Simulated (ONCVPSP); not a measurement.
# Building the ONCV potential for Rb (Z = 37) (PBE, scalar-relativistic).

```json
{"Element": "rubidium", "Generator": "ONCVPSP 4.0.1", "Type": "optimised norm-conserving Vanderbilt (ONCV)", "Functional": "PBE", "Relativity": "scalar-relativistic", "Frozen core": "[Ar] 3d10", "Valence charge": "9", "Reference configuration": "4s2 4p6 5s1", "Partial waves": "4s+5s: rc 2.05 bohr, ncon 4, nbas 8, qcut 5.8 1/bohr, 2 projectors; 4p: rc 2.75 bohr, ncon 4, nbas 8, qcut 5.5 1/bohr, 2 projectors, debl 1.1 Ha; d scattering state at 0.28 Ha: rc 2.70 bohr, ncon 4, nbas 8, qcut 3.6 1/bohr, 2 projectors, debl 3.6 Ha", "Local potential": "polynomial inside 2.05 bohr (lpopt 5, dvloc0 0 Ha)", "Core correction": "none"}
```

All-electron outer shells of the reference configuration (PBE, scalar-relativistic, ld1.x):

| shell | level (eV) | outermost node (bohr) | outermost maximum (bohr) |
| --- | --- | --- | --- |
| 3d | -103.96 | – | 0.39 |
| 4s | -31.89 | 0.62 | 1.25 |
| 4p | -15.96 | 0.64 | 1.42 |
| 5s | -2.23 | 1.79 | 4.38 |

Calculated quality:

```json
{"Cutoffs needed": "12 Ha and 14 Ha (the cutoffs (Ha) at which the residual kinetic energy of the hardest occupied pseudo-wave falls to 1 and 0.1 mHa per electron) The cutoffs count occupied waves only; projector 2 of the d channel, the hardest unoccupied one, needs 37 Ha at the loose tolerance.", "Ghost test": "no bound ghost flagged; GHOST(+) flagged for d at 387.6 eV", "Largest excitation error": "-19 meV (all-electron minus pseudo) for 4s1 4p6 5s1, out of 4 test configurations"}
```

Generation and tests took about 2.9 s on one core of a shared server CPU.
